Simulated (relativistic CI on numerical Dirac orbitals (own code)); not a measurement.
## Cn LXXXI: q coefficients and field-shift factors

Calculated at this level of theory: Dirac-Coulomb-Breit CI, KLI orbitals optimised for each configuration, derivatives by finite differences, unscaled Slater integrals, QED left out (own radial code, finite nucleus).

Configuration list (outside the closed core [Ar] 3d10): 4s²4p², 4s²4p4d, 4s4p³, 4s²4d², 4s²4p4f, 4p⁴, 4s4p²4d, 4s²4f². Levels of other configurations are missing.

With x = (α/α₀)² − 1 an excitation energy changes as ω = ω₀ + qx; K = 2q/ω₀ is the relative enhancement. Terms are leading LS components, so labels can repeat. The field-shift factor is F = δν/δ⟨r²⟩ for the transition from the lowest level.

Lowest level 4s²4p² ³P0.

```
       Level  ω₀ (cm⁻¹)   q (cm⁻¹)     K  F (GHz/fm²)
  4s²4p² ³P1    7644333  1.348e+07  3.53       -26500
  4s²4p² ¹D2    7700097  1.346e+07   3.5       -26500
  4s4p³ ³P°2    9400746  1.382e+07  2.94      -116000
  4s4p³ ¹P°1    9606647  1.377e+07  2.87      -110000
4s²4p4d ³F°2   10047243  1.369e+07  2.73       -26100
4s²4p4d ³D°1   10351816  1.368e+07  2.64       -31700
4s²4p4d ³P°2   11573059  1.517e+07  2.62       -26100
4s²4p4d ³F°3   11593394  1.518e+07  2.62       -25500
 4s4p²4d ³D1   11806473  1.405e+07  2.38      -116000
 4s4p²4d ³D2   11870586  1.406e+07  2.37      -116000
 4s4p²4d ³D3   13291209  1.553e+07  2.34      -114000
 4s4p²4d ³D2   13415979  1.553e+07  2.31      -115000
 4s²4p4f ³G3   14060035  1.515e+07  2.16       -25100
```

At this charge energies of transitions that change n are usually good to better than 1 %, and those within a shell (Δn = 0) to a few per cent.
